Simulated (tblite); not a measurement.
Species: C₇H₁₂O₂.
Cartesian coordinates in Å at the GFN2-xTB level; atoms count from 1:
```
atom  x, y, z in Å
C1     2.522    1.425   -0.167
C2     1.519    0.546   -0.208
O3     1.612   -0.793   -0.437
C4     2.897   -1.324   -0.658
C5     0.114    1.014    0.013
O6    -0.135    2.177    0.229
C7    -0.932   -0.067   -0.055
C8    -2.341    0.465    0.179
C9    -3.379   -0.646    0.104
H10    2.283    2.455    0.026
H11    3.557    1.176   -0.314
H12    2.755   -2.391   -0.819
H13    3.546   -1.169    0.210
H14    3.364   -0.879   -1.542
H15   -0.854   -0.546   -1.034
H16   -0.675   -0.828    0.686
H17   -2.380    0.947    1.157
H18   -2.560    1.229   -0.569
H19   -3.183   -1.405    0.858
H20   -4.377   -0.247    0.273
H21   -3.362   -1.122   -0.873
```

Calculated harmonic vibrations of the isolated species, GFN2-xTB (tblite), most abundant isotopes, no scaling. The method is semi-empirical: single wavenumbers can be off by several per cent or more. One conformer, not necessarily the lowest.

Harmonic wavenumbers (cm⁻¹): 42.1, 55.7, 81.3, 105.7, 120.9, 228.7, 230.3, 231.8, 325.5, 333.7, 378.1, 381.9, 477.4, 603.5, 628.8, 687.8, 779.5, 837.9, 858.2, 884.4, 929.9, 948.3, 1055.2, 1060.2, 1072.1, 1099.3, 1121.9, 1139.5, 1162.7, 1210.2, 1243.9, 1263.8, 1286.4, 1355.8, 1374.5, 1403.2, 1416.8, 1434.7, 1465.7, 1483.8, 1495.1, 1505.4, 1506.2, 1652.9, 1745.6, 2936.5, 2951.0, 2955.7, 2976.2, 2987.8, 3001.7, 3030.0, 3030.7, 3033.9, 3044.5, 3130.3, 3163.0.

A = 2858, B = 884.2, C = 686.8 MHz; mass 128.084 u (most abundant isotopes); point group Cs, symmetry number 1.

Task: What is the zero-point energy?

Result: Half the sum of the wavenumbers: 38474 cm⁻¹ = 460.25 kJ/mol.

Task: Entropy at 350 K, 1 bar (ideal gas, RRHO, classical rotation)?

Result: Translation 172.71, rotation 125.87, vibration 165.26: S = 463.8 J/(mol K).

Task: And Cp and H(350 K) − H(0)?

Result: Cp = 191.97 J/(mol K), of which vibrations give 158.71 (their classical limit is 57 R = 473.9); H(350 K) − H(0) = 40.71 kJ/mol without the zero-point energy, 29.07 from vibrations.

Task: What must be added to the electronic energy to get the Gibbs energy at 350 K and 1 bar?

Result: ZPE + [H(350 K) − H(0)] − T·S = 460.25 + 40.71 − 162.35 = 338.61 kJ/mol.

Task: How do the functions run with temperature in this model?

Result: 
```csv
T (K),S (J/(mol K)),Cp (J/(mol K)),H − H(0) (kJ/mol),G − H(0) (kJ/mol),ln q(vib)
50,252.3,61.7,2.27,-10.35,0.76
100,303.1,86.9,6.00,-24.31,2.33
298.15,434.9,169.2,31.35,-98.33,8.40
373.15,476.5,202.0,45.27,-132.52,10.55
500,542.8,252.3,74.18,-197.21,14.10
750,660.0,325.5,147.06,-347.93,20.84
1000,760.8,374.2,234.92,-525.83,27.13
```

q(vib) and H(0) count from the zero-point level.

Task: Blend soft modes into free rotors: weight 1/[1 + (100 cm⁻¹/ν̃)⁴] for the oscillator and the rest for a rotor with moment μB/(μ + B), μ = h/(8π²ν), B = 10⁻⁴⁴ kg m². What vibrational entropy results?

Result: 148.92 J/(mol K) in place of 165.26, which changes −T·S at 350 K by +5.72 kJ/mol.

Task: Which modes carry the vibrational entropy at 350 K?

Result: 42.1 cm⁻¹: 22.91; 55.7 cm⁻¹: 20.59; 81.3 cm⁻¹: 17.47; 105.7 cm⁻¹: 15.31; 120.9 cm⁻¹: 14.21; 228.7 cm⁻¹: 9.13 J/(mol K); the other 51 give 65.65 together.

Hindered rotation and anharmonicity are outside this model. Other conformers, if any are populated, would add a mixing term that is left out.

Timing: the GFN2-xTB harmonic vibrations run behind this (21 atoms in its input) needed 1.9 s on one thread of Intel Xeon at 2.7 GHz. The host was shared, so the time is rough.
